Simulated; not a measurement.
Calculation: frozen-core CCSDTQ/6-31g // PBE0-D3(BJ)/def2-TZVP run with an electronic-structure code.

Input:
```yaml
crystal:
  periodic: [false, false, false]
  atoms:
    - { symbol: C, position_ang: [0.552484, 0.275849, -0.238684] }
    - { symbol: O, position_ang: [-0.664566, 0.2921, 0.286259] }
    - { symbol: H, position_ang: [1.387877, -0.29977, 0.16364] }
    - { symbol: H, position_ang: [-1.275796, -0.26818, -0.211215] }
basis:
  gaussian: { orbitals: "6-31g" }
correlation:
  method: ccsdtq
magnetization:
  spin_polarized: true
  initial_magnetization: 2
```

Output:

```
Functional definition: HF
458 factors; integrals over basis functions are off by at most 5.5e-8 eV
mean field evaluation 1: about -3093.1742 eV, gradient 1.4e1 eV
mean field evaluation 2: about -3093.1822 eV, gradient 1.4e1 eV
mean field evaluation 4: about -3094.5504 eV, gradient 3.1e0 eV
mean field evaluation 8: about -3094.6870 eV, gradient 1.9e-1 eV
mean field evaluation 16: about -3094.3153 eV, gradient 5.7e0 eV
mean field -3094.68760641 eV, -113.7276718811 hartree, gradient 1.8e-6 eV, S^2 2.009988; 0 other end points of the search recorded, 0 dependent functions left out
2 core orbitals not correlated
reference -3094.68760641 eV, -113.7276718811 hartree; 7, 5 occupied and 13, 15 virtual orbitals, 458 factors
second order -4.70105615 eV of doubles, -0.00000000 eV of singles
cycle   1  -4.87155159 eV  change   -1.7e-1 eV  update   6.8e-2
cycle   2  -5.11351176 eV  change   -2.4e-1 eV  update   2.8e-2
cycle   3  -5.23005309 eV  change   -1.2e-1 eV  update   1.9e-2
cycle   4  -5.22989768 eV  change    1.6e-4 eV  update   6.4e-3
cycle   5  -5.22969541 eV  change    2.0e-4 eV  update   3.9e-3
cycle   6  -5.23167612 eV  change   -2.0e-3 eV  update   1.6e-3
cycle   7  -5.23102640 eV  change    6.5e-4 eV  update   7.8e-4
cycle   8  -5.23064362 eV  change    3.8e-4 eV  update   3.7e-4
cycle   9  -5.23093009 eV  change   -2.9e-4 eV  update   2.2e-4
cycle  10  -5.23093893 eV  change   -8.8e-6 eV  update   9.7e-5
cycle  11  -5.23091684 eV  change    2.2e-5 eV  update   5.6e-5
cycle  12  -5.23095388 eV  change   -3.7e-5 eV  update   2.9e-5
cycle  13  -5.23094489 eV  change    9.0e-6 eV  update   1.1e-5
cycle  14  -5.23094633 eV  change   -1.4e-6 eV  update   5.5e-6
cycle  15  -5.23095059 eV  change   -4.3e-6 eV  update   2.8e-6
cycle  16  -5.23095166 eV  change   -1.1e-6 eV  update   1.1e-6
Total energy: -3099.91855807 eV, -113.9199058088 hartree
```
